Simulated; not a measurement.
The platinum ion Pt4+, 74 electrons, occupied as [Xe] 4f14 5d6. All-electron calculation, Dirac Kohn-Sham, LDA (Slater exchange, Perdew-Wang correlation), spin-unpolarised, spherical densities, finite nucleus; open shells are shared between the two j in proportion to 2j + 1; Fermi nuclear charge, rms radius 5.427 fm. Program: a radial shooting solver on a logarithmic mesh with Libxc functionals.

Normalised radial functions P(r) = r R(r) (large component), r in bohr:

```
   r/bohr * 5s1/2, o 5p3/2, + 5d3/2 (the largest magnitude, 1.19, reaches the edge; | marks zero, & curves that meet)
 0.001354                             & *
 0.001835                             &  *
 0.002467                             &  *
 0.003317                             &   *
  0.00446                             &   *
 0.006044                             +o   *
 0.008126                             +o   *
  0.01093                             + o *
  0.01481                             +  &
  0.01991                             *+  o
  0.02677                          *  |+    o
  0.03628                       *     | +    o
  0.04877                      *      |  +  o
  0.06557                        *    |  o +
  0.08816                          o  | *    +
   0.1195                     o       |      + *
   0.1606                     o       |   +    *
    0.216                          + &|
   0.2927               *    +        |          o
   0.3935                 * +         |            o
   0.5291                           + |o    *
    0.717            o                |         +             *
    0.964    o                        |                  +       *
    1.296        o                    |                *   +
    1.743                  o          |     *         +
    2.362                          o  |*      +
    3.175                            o*  +
    4.269                             &+
    5.786                             &
    7.779                             &
```

5s1/2: eigenvalue -152.57 eV, 4 radial nodes at r = 0.0202, 0.0812, 0.210, 0.489 bohr, <r> = 0.946 bohr, 90 % of the charge inside 1.35 bohr. 5p3/2: eigenvalue -101.99 eV, 3 radial nodes at r = 0.0764, 0.219, 0.538 bohr, <r> = 1.11 bohr, 90 % of the charge inside 1.61 bohr. 5d3/2: eigenvalue -54.071 eV, 2 radial nodes at r = 0.193, 0.564 bohr, <r> = 1.41 bohr, 90 % of the charge inside 2.11 bohr.

Timing: the run behind this took 0.19 s on one thread (processor not recorded).
